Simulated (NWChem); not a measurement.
Ga2Cl2F4; SMILES of its parts [F][Ga]([F])[Cl].[F][Ga]([F])[Cl]

```xyz
8

Ga     0.0000    -1.6115    -0.0047
Ga     0.0000     1.6115    -0.0047
Cl     1.6644    -0.0001    -0.0013
F     -0.0010    -2.4426     1.5159
F      0.0005    -2.4356    -1.5291
Cl    -1.6644     0.0001    -0.0013
F      0.0010     2.4426     1.5159
F     -0.0005     2.4356    -1.5291
```
Atoms are numbered in this order, from 1.

Level: PBE0/def2-SVP (NWChem), optimised geometry, unscaled harmonic frequencies. 

```csv
frequency (cm⁻¹),IR intensity (km/mol)
25,1.6
89,0.0
114,0.0
115,0.0
122,0.0
143,0.0
166,12.2
168,42.6
174,77.2
207,0.0
251,0.0
300,103.7
338,0.0
347,113.2
695,118.2
704,0.0
774,0.0
776,134.4
```

```yaml
zero_point_energy: 7.9 kcal/mol
thermal correction to the enthalpy at 298.15 K (with zero-point energy): 15.8 kcal/mol
heat capacity Cv: 34.7 cal/(mol K)
entropy at 298.15 K and 1 atm (symmetry number 4): 109.3 cal/(mol K)
dipole_moment: 0.01 D
```

Rigid rotor and harmonic oscillator; modes under 100 cm⁻¹ make the entropy uncertain.
